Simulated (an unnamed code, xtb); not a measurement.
# Two structures of B2H8N2

Structure a is a singlet given by its coordinates and structure b is `[BH2-]1[NH2+][BH2-][NH2+]1`, a singlet. Both are isolated molecules in the gas phase, relaxed with PBE0-D4/def2-SVP.

a (Å):

```yaml
atoms:
  - { symbol: B, position_ang: [-2.1559, 1.0256, -0.5617] }
  - { symbol: B, position_ang: [-0.2041, 0.6160, -0.5549] }
  - { symbol: N, position_ang: [-0.9360, 1.8350, 0.0283] }
  - { symbol: N, position_ang: [0.5995, 0.8497, -1.7298] }
  - { symbol: H, position_ang: [-2.5728, 1.5271, -1.5850] }
  - { symbol: H, position_ang: [-2.9510, 0.6737, 0.2829] }
  - { symbol: H, position_ang: [-1.5158, -0.0422, -0.9014] }
  - { symbol: H, position_ang: [-0.7288, 2.7261, -0.4127] }
  - { symbol: H, position_ang: [-0.9152, 1.9267, 1.0381] }
  - { symbol: H, position_ang: [0.1649, -0.2003, 0.2586] }
  - { symbol: H, position_ang: [0.2158, 1.4047, -2.4869] }
  - { symbol: H, position_ang: [1.1057, 0.0553, -2.1003] }
```

Close contacts (Å): B1–B2 1.99, B1–N3 1.58, B2–N3 1.54, B2–N4 1.44, B1–H5 1.21, B1–H6 1.21, B1–H7 1.29, B2–H7 1.51, B2–H10 1.21, N3–H8 1.02, N3–H9 1.01, N4–H11 1.01, N4–H12 1.01.

b (Å):

```xyz
12

B    -1.0784   -0.0112   -0.2036
B     1.0911    0.0048    0.2098
N    -0.2042   -0.2248    1.1165
N     0.2172    0.2119   -1.1115
H    -1.6847   -1.0211   -0.5162
H    -1.7638    0.9940   -0.1361
H    -0.2774   -1.1467    1.5369
H    -0.3482    0.4680    1.8454
H     1.6893    1.0196    0.5218
H     1.7842   -0.9954    0.1448
H     0.2915    1.1311   -1.5376
H     0.3604   -0.4855   -1.8361
```

Q: Estimate which is lower in electronic energy at CCSD(T)/def2-SVP + ΔMP2/def2-TZVPP, and by roughly how much.

A: The CCSD(T)/def2-SVP + ΔMP2/def2-TZVPP calculation puts structure b lower, by 0.541 eV.

How the difference moves with the method:

```json
{"level": "PBE0-D4/def2-SVP", "geometry": "PBE0-D4/def2-SVP", "E(b) − E(a) (eV)": "−0.560", "departure from the last row (eV)": "−0.020", "job, with rough time for the two": "optimisation, 51 s"}
{"level": "HF/def2-SVP", "geometry": "PBE0-D4/def2-SVP", "E(b) − E(a) (eV)": "−0.651", "departure from the last row (eV)": "−0.110", "job, with rough time for the two": "part of the CCSD(T) run"}
{"level": "MP2/def2-SVP", "geometry": "PBE0-D4/def2-SVP", "E(b) − E(a) (eV)": "−0.658", "departure from the last row (eV)": "−0.117", "job, with rough time for the two": "part of the CCSD(T) run"}
{"level": "CCSD(T)/def2-SVP", "geometry": "PBE0-D4/def2-SVP", "E(b) − E(a) (eV)": "−0.664", "departure from the last row (eV)": "−0.123", "job, with rough time for the two": "single point"}
{"level": "CCSD(T)/def2-SVP + ΔMP2/def2-TZVPP", "geometry": "PBE0-D4/def2-SVP", "E(b) − E(a) (eV)": "−0.541", "departure from the last row (eV)": "", "job, with rough time for the two": "single point, 15 s"}
```

None of the levels shown reverses the order. The largest departure from CCSD(T)/def2-SVP + ΔMP2/def2-TZVPP is that of CCSD(T)/def2-SVP, 0.123 eV. Levels run at GFN2-xTB geometries aren't shown. The last row adds to CCSD(T) the change of the MP2 difference between the two basis sets, here +0.123 eV.

With harmonic frequencies from PBE0-D4/def2-SVP (ideal gas, rigid rotor, one conformer each, 298.15 K, 1 atm): the zero-point term adds +0.063 eV; ΔH is −0.494 and ΔG −0.438 eV.

The correlated steps freeze 4 core orbitals. Mirror images aren't counted in ΔG. Run with the unnamed code; the last row on 2 threads of Arm Neoverse V2 on a shared host.
